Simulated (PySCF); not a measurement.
Ligands exchanged one at a time, In CH3-SH. All species are isolated molecules in the gas phase. One relaxed conformer stands for each flexible species; it need not be the lowest. Strings in code marks are SMILES.

The S1–T1 gap (TDA) from two functionals at the same geometries (PBE0-D4/def2-TZVP), both in PySCF: PBE-D3(BJ)/def2-TZVP and B3LYP-D3(BJ)/def2-TZVP. B3LYP has the VWN-RPA correlation part, as in Gaussian. Excitations are Tamm–Dancoff values on a coarser integration grid. The basis has no diffuse functions, so Rydberg states are missing or too high.

```json
[
 {"species": "0 of 3 CH3 replaced by SH (`[CH3][In]([CH3])[CH3]`)", "PBE-D3(BJ)/def2-TZVP (eV)": "0.22", "B3LYP-D3(BJ)/def2-TZVP (eV)": "0.23"},
 {"species": "1 of 3 CH3 replaced by SH", "PBE-D3(BJ)/def2-TZVP (eV)": "0.70", "B3LYP-D3(BJ)/def2-TZVP (eV)": "0.68"},
 {"species": "2 of 3 CH3 replaced by SH", "PBE-D3(BJ)/def2-TZVP (eV)": "0.25", "B3LYP-D3(BJ)/def2-TZVP (eV)": "0.29"}
]
```

Over these rows, drawn at random from the members with no instability flagged (it was tested for open shells, ions and some series alone), PBE minus B3LYP-D3(BJ): mean -0.01 eV, from -0.04 eV to +0.03 eV.
